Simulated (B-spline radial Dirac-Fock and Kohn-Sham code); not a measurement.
# Cf⁴⁺: non-radiative channels of the M2 vacancy

System: Cf⁴⁺ in the configuration [Rn] 5f8.

Input file task.json (cfg lists n, l and occupation; rrms is the nuclear radius in fm):

```json
{"items": [{
  "Z": 98,
  "q": 4,
  "cfg": [[1, 0, 2], [2, 0, 2], [2, 1, 6], [3, 0, 2], [3, 1, 6], [3, 2, 10], [4, 0, 2], [4, 1, 6], [4, 2, 10], [4, 3, 14], [5, 0, 2], [5, 1, 6], [5, 2, 10], [5, 3, 8], [6, 0, 2], [6, 1, 6]],
  "A": 251,
  "rrms": 5.8435,
  "do": ["binding", "quiet", "decay"],
  "holes": ["K", "L1", "L2", "L3", "M1", "M2", "M3", "M4", "M5", "N1", "N2", "N3", "N4", "N5", "N6", "N7"]
}]}
```

Command: `python xray_run.py task.json out`

The computed values come from a B-spline atomic structure program: independent-particle rates on relativistic LDA orbitals of the hole state (multipoles up to L = 3, Coulomb Auger matrix elements, transition energies from Dirac-Fock). Kinetic energies are configuration averages from the vacuum level; the two-hole energies are estimated from single-hole states.

```tsv
transition	kinetic energy (eV)	width (meV)	share (%)
M2-M4N2	125.4	855	5.5
M2-M3N5	186.0	322	2.1
M2-M5N2	361.6	957	6.2
M2-M4N3	463.9	471	3.0
M2-M3N6	581.5	470	3.0
M2-M3N7	599.0	366	2.4
M2-M4N4	765.1	274	1.8
M2-M4N5	824.4	507	3.3
M2-M4N6	1223.6	2690	17.3
M2-M4N7	1237.9	4260	27.5
```

Coster-Kronig rates are the weakest part of this model and often come out 1.5 to 2.5 times too large. The listed channels hold 72 % of the non-radiative rate. Summed by principal shells, of 15.5 eV in all: MMN 76.5 %, MMO 10.2 %, MNN 9.0 %, MNO 2.7 %, MMP 1.0 %, MNP 0.3 %.
